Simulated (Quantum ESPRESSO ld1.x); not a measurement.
ld1.x (Quantum ESPRESSO 7.5) input

```
 &input
    zed=89.0,
    iswitch=1,
    rel=2,
    dft='PBE',
    config='[Xe] 4f14 5d10 6s1 6p5 7s1',
    rel_dist='energy',
    verbosity='high',
    lsmall=.true.,
    prefix='ld1',
    max_out_wfc=37,
    file_charge='ld1.rho',
 /
```

Command: `OMP_NUM_THREADS=1 ld1.x < ld1.in > ld1.out`

It prints (banner and zero overlaps left out):

```
     Program LD1 v.7.5 starts

     --------------------------- All-electron run ----------------------------

     dirac relativistic calculation

     atomic number is 89.00
     dft =PBE   lsd =0 sic =0 latt =0  beta=0.20 tr2=1.0E-14
     Exchange-correlation= PBE
                           (   1   4   3   4   0   0   0)
     mesh =2137 r(mesh) =  99.42103 a.u. xmin = -8.00 dx = 0.00800
     1 Ry =  13.60569312 eV, c = 137.03599908

     n l j   nl                  e(Ry)          e(Ha)          e(eV)
     Spin orbit split results
     1 0 0.5 1S 1( 2.00)   -7859.457007042   -3929.728503521-106933.3601512
     2 0 0.5 2S 1( 2.00)   -1451.814038631    -725.907019316 -19752.9362813
     2 1 0.5 2P 1( 2.00)   -1398.192112355    -699.096056178 -19023.3728077
     2 1 1.5 2P 1( 4.00)   -1159.213755067    -579.606877533 -15771.9066154
     3 0 0.5 3S 1( 2.00)    -364.248820720    -182.124410360  -4955.8576751
     3 1 0.5 3P 1( 2.00)    -339.979528875    -169.989764437  -4625.6571380
     3 1 1.5 3P 1( 4.00)    -285.407215508    -142.703607754  -3883.1629893
     4 0 0.5 4S 1( 2.00)     -92.787400015     -46.393700007  -1262.4368903
     4 1 0.5 4P 1( 2.00)     -81.981996669     -40.990998335  -1115.4218883
     4 1 1.5 4P 1( 4.00)     -68.001293962     -34.000646981   -925.2047376
     3 2 1.5 3D 1( 4.00)    -246.650139520    -123.325069760  -3355.8461071
     3 2 2.5 3D 1( 6.00)    -235.398408237    -117.699204119  -3202.7585041
     5 0 0.5 5S 1( 2.00)     -22.259567202     -11.129783601   -302.8568404
     5 1 0.5 5P 1( 2.00)     -18.195360431      -9.097680216   -247.5604903
     5 1 1.5 5P 1( 4.00)     -15.051214731      -7.525607366   -204.7822088
     4 2 1.5 4D 1( 4.00)     -50.695411130     -25.347705565   -689.7462066
     4 2 2.5 4D 1( 6.00)     -48.104838942     -24.052419471   -654.4996764
     4 3 2.5 4F 1( 6.00)     -25.429620920     -12.714810460   -345.9876185
     4 3 3.5 4F 1( 8.00)     -24.776992415     -12.388496208   -337.1081553
     5 2 1.5 5D 1( 4.00)      -9.126358150      -4.563179075   -124.1704283
     5 2 2.5 5D 1( 6.00)      -8.666983051      -4.333491525   -117.9203117
     6 0 0.5 6S 1( 1.00)      -5.764894305      -2.882447153    -78.4353828
     6 1 0.5 6P 1( 2.00)      -4.563486368      -2.281743184    -62.0893951
     6 1 1.5 6P 1( 3.00)      -3.977915192      -1.988957596    -54.1222934
     7 0 0.5 7S 1( 1.00)      -2.228619528      -1.114309764    -30.3219134
     Averaged results
     1 0     1S 1( 2.00)   -7859.457007042   -3929.728503521-106933.3601512
     2 0     2S 1( 2.00)   -1451.814038631    -725.907019316 -19752.9362813
     2 1     2P 1( 6.00)   -1238.873207496    -619.436603748 -16855.7286795
     3 0     3S 1( 2.00)    -364.248820720    -182.124410360  -4955.8576751
     3 1     3P 1( 6.00)    -303.597986630    -151.798993315  -4130.6610388
     4 0     4S 1( 2.00)     -92.787400015     -46.393700007  -1262.4368903
     4 1     4P 1( 6.00)     -72.661528198     -36.330764099   -988.6104545
     3 2     3D 1(10.00)    -239.899100750    -119.949550375  -3263.9935453
     5 0     5S 1( 2.00)     -22.259567202     -11.129783601   -302.8568404
     5 1     5P 1( 6.00)     -16.099263298      -8.049631649   -219.0416359
     4 2     4D 1(10.00)     -49.141067817     -24.570533909   -668.5982885
     4 3     4F 1(14.00)     -25.056690346     -12.528345173   -340.9136395
     5 2     5D 1(10.00)      -8.850733090      -4.425366545   -120.4203583
     6 0     6S 1( 1.00)      -5.764894305      -2.882447153    -78.4353828
     6 1     6P 1( 5.00)      -4.173105584      -2.086552792    -56.7779939
     7 0     7S 1( 1.00)      -2.228619528      -1.114309764    -30.3219134

     final scf error:  1.0E-15 reached in  26 iterations

     Etot =  -51562.906544 Ry,  -25781.453272 Ha, -701549.082973 eV

     Ekin =   62196.399812 Ry,   31098.199906 Ha,  846225.129195 eV
     Encl = -131974.174917 Ry,  -65987.087458 Ha,-1795600.124079 eV
     Eh   =   19113.175679 Ry,    9556.587840 Ha,  260048.002899 eV
     Exc  =    -898.307119 Ry,    -449.153559 Ha,  -12222.090987 eV

     normalization and overlap integrals

     s(1S/1S) =  1.000000  <r> =   0.0143  <r2> =    0.0003  r(max) =   0.0086
     LC norm =  0.88184142 + SC norm =  0.11815858 =  1.00000000
     s(2S/2S) =  1.000000  <r> =   0.0594  <r2> =    0.0042  r(max) =   0.0510
     LC norm =  0.97234489 + SC norm =  0.02765511 =  1.00000000
     s(2P/2P) =  1.000000  <r> =   0.0483  <r2> =    0.0030  r(max) =   0.0373
     LC norm =  0.97224557 + SC norm =  0.02775443 =  1.00000000
     s(2P/2P) =  1.000000  <r> =   0.0581  <r2> =    0.0041  r(max) =   0.0452
     LC norm =  0.97623968 + SC norm =  0.02376032 =  1.00000000
     s(3S/3S) =  1.000000  <r> =   0.1545  <r2> =    0.0275  r(max) =   0.1442
     LC norm =  0.99056030 + SC norm =  0.00943970 =  1.00000000
     s(3P/3P) =  1.000000  <r> =   0.1455  <r2> =    0.0248  r(max) =   0.1331
     LC norm =  0.99061466 + SC norm =  0.00938534 =  1.00000000
     s(3P/3P) =  1.000000  <r> =   0.1632  <r2> =    0.0310  r(max) =   0.1501
     LC norm =  0.99178495 + SC norm =  0.00821505 =  1.00000000
     s(4S/4S) =  1.000000  <r> =   0.3374  <r2> =    0.1287  r(max) =   0.3209
     LC norm =  0.99662598 + SC norm =  0.00337402 =  1.00000000
     s(4P/4P) =  1.000000  <r> =   0.3365  <r2> =    0.1290  r(max) =   0.3183
     LC norm =  0.99672804 + SC norm =  0.00327196 =  1.00000000
     s(4P/4P) =  1.000000  <r> =   0.3723  <r2> =    0.1575  r(max) =   0.3504
     LC norm =  0.99717849 + SC norm =  0.00282151 =  1.00000000
     s(3D/3D) =  1.000000  <r> =   0.1410  <r2> =    0.0233  r(max) =   0.1162
     LC norm =  0.99189441 + SC norm =  0.00810559 =  1.00000000
     s(3D/3D) =  1.000000  <r> =   0.1463  <r2> =    0.0250  r(max) =   0.1209
     LC norm =  0.99219327 + SC norm =  0.00780673 =  1.00000000
     s(5S/5S) =  1.000000  <r> =   0.7142  <r2> =    0.5703  r(max) =   0.6753
     LC norm =  0.99896185 + SC norm =  0.00103815 =  1.00000000
     s(5P/5P) =  1.000000  <r> =   0.7471  <r2> =    0.6268  r(max) =   0.6972
     LC norm =  0.99905317 + SC norm =  0.00094683 =  1.00000000
     s(5P/5P) =  1.000000  <r> =   0.8264  <r2> =    0.7664  r(max) =   0.7675
     LC norm =  0.99920076 + SC norm =  0.00079924 =  1.00000000
     s(4D/4D) =  1.000000  <r> =   0.3709  <r2> =    0.1587  r(max) =   0.3394
     LC norm =  0.99738598 + SC norm =  0.00261402 =  1.00000000
     s(4D/4D) =  1.000000  <r> =   0.3819  <r2> =    0.1679  r(max) =   0.3476
     LC norm =  0.99749725 + SC norm =  0.00250275 =  1.00000000
     s(4F/4F) =  1.000000  <r> =   0.3760  <r2> =    0.1664  r(max) =   0.3010
     LC norm =  0.99784226 + SC norm =  0.00215774 =  1.00000000
     s(4F/4F) =  1.000000  <r> =   0.3815  <r2> =    0.1713  r(max) =   0.3034
     LC norm =  0.99788767 + SC norm =  0.00211233 =  1.00000000
     s(5D/5D) =  1.000000  <r> =   0.9390  <r2> =    1.0011  r(max) =   0.8448
     LC norm =  0.99938257 + SC norm =  0.00061743 =  1.00000000
     s(5D/5D) =  1.000000  <r> =   0.9673  <r2> =    1.0623  r(max) =   0.8653
     LC norm =  0.99941411 + SC norm =  0.00058589 =  1.00000000
     s(6S/6S) =  1.000000  <r> =   1.5505  <r2> =    2.6740  r(max) =   1.4439
     LC norm =  0.99973637 + SC norm =  0.00026363 =  1.00000000
     s(6P/6P) =  1.000000  <r> =   1.7091  <r2> =    3.2580  r(max) =   1.5767
     LC norm =  0.99978232 + SC norm =  0.00021768 =  1.00000000
     s(6P/6P) =  1.000000  <r> =   1.8884  <r2> =    3.9726  r(max) =   1.7356
     LC norm =  0.99981839 + SC norm =  0.00018161 =  1.00000000
     s(7S/7S) =  1.000000  <r> =   3.1692  <r2> =   11.1183  r(max) =   3.0385
     LC norm =  0.99992223 + SC norm =  0.00007777 =  1.00000000

     LC charge = 84.31368028 + SC charge =  0.68631972 = 85.00000000

     ------------------------ End of All-electron run ------------------------
```

Run on one thread of a shared host, so times are rough (Intel(R) Xeon(R) Processor @ 2.60GHz): 0.76 s of CPU time, 1.3 s wall, 26 iterations on 2137 mesh points.
